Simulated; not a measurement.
All-electron atom: the iodine ion I+ in [Kr] 4d10 5s2 5p4.

Method: Dirac Kohn-Sham, PBE, spin-unpolarised, spherical densities, finite nucleus; open shells are shared between the two j in proportion to 2j + 1; Fermi nuclear charge, rms radius 4.75 fm; computed with a radial shooting solver on a logarithmic mesh with Libxc functionals.

Energy parts (eV):
part                       energy
total                 -193701.005
kinetic                205299.838
electron-nucleus      -470263.681
Hartree                 76196.197
exchange-correlation    -4933.359

Orbitals (lengths in bohr, moments of r in powers of bohr; <r^-3> diverges for s and p1/2; r(max) is where P^2 peaks):
\begin{tabular}{lrrrrrr}
orbital & occ. & eigenvalue (eV) & <1/r> & <r^-3> & r(max) & <r^2> \\ \hline
1s1/2 & 2 & -32967.83 & 56.84 & - & 0.01754 & 0.001005 \\
2s1/2 & 2 & -5100.089 & 13.26 & - & 0.09925 & 0.01613 \\
2p1/2 & 2 & -4785.842 & 13.25 & - & 0.07613 & 0.01193 \\
2p3/2 & 4 & -4487.111 & 12.22 & 5230 & 0.08093 & 0.01322 \\
3s1/2 & 2 & -1037.057 & 4.730 & - & 0.2858 & 0.1127 \\
3p1/2 & 2 & -907.1073 & 4.640 & - & 0.2723 & 0.1074 \\
3p3/2 & 4 & -850.8899 & 4.387 & 1006 & 0.2829 & 0.1155 \\
3d3/2 & 4 & -621.9219 & 4.241 & 160.9 & 0.2300 & 0.09722 \\
3d5/2 & 6 & -610.1010 & 4.175 & 148.8 & 0.2330 & 0.09957 \\
4s1/2 & 2 & -189.9680 & 1.901 & - & 0.6809 & 0.6187 \\
4p1/2 & 2 & -144.6188 & 1.790 & - & 0.6988 & 0.6805 \\
4p3/2 & 4 & -133.6723 & 1.708 & 196.1 & 0.7231 & 0.7309 \\
4d3/2 & 4 & -60.7816 & 1.455 & 23.89 & 0.7734 & 0.9775 \\
4d5/2 & 6 & -59.0656 & 1.435 & 21.87 & 0.7820 & 1.002 \\
5s1/2 & 2 & -26.2253 & 0.6798 & - & 1.692 & 4.170 \\
5p1/2 & 1.33333 & -16.1334 & 0.5723 & - & 1.928 & 5.817 \\
5p3/2 & 2.66667 & -14.9917 & 0.5462 & 20.28 & 2.007 & 6.320 \\
\end{tabular}

The highest occupied level is 5p3/2 at -14.992 eV. The density falls to 0.001 e/bohr^3 at r = 4.19 bohr. Summed over all electrons, <r^2> = 50.39 bohr^2, which gives a Langevin (diamagnetic) susceptibility term of -39.9 x 10^-6 cm^3/mol. For comparison, the ionisation energy in NIST's Atomic Spectra Database is 19.131 eV (measured). In exact Kohn-Sham theory the highest level is minus the ionisation energy, but local and semilocal functionals leave it too shallow, through self-interaction and a potential that decays too fast; potentials with the right tail come closer. The electron density at the nucleus is 2.49e+05 e/bohr^3.

Beside tabulated values, note that spin-unpolarised runs miss the spin-polarisation part of the exchange energy of open shells.

The calculation behind this took 0.15 s on one thread (processor not recorded).
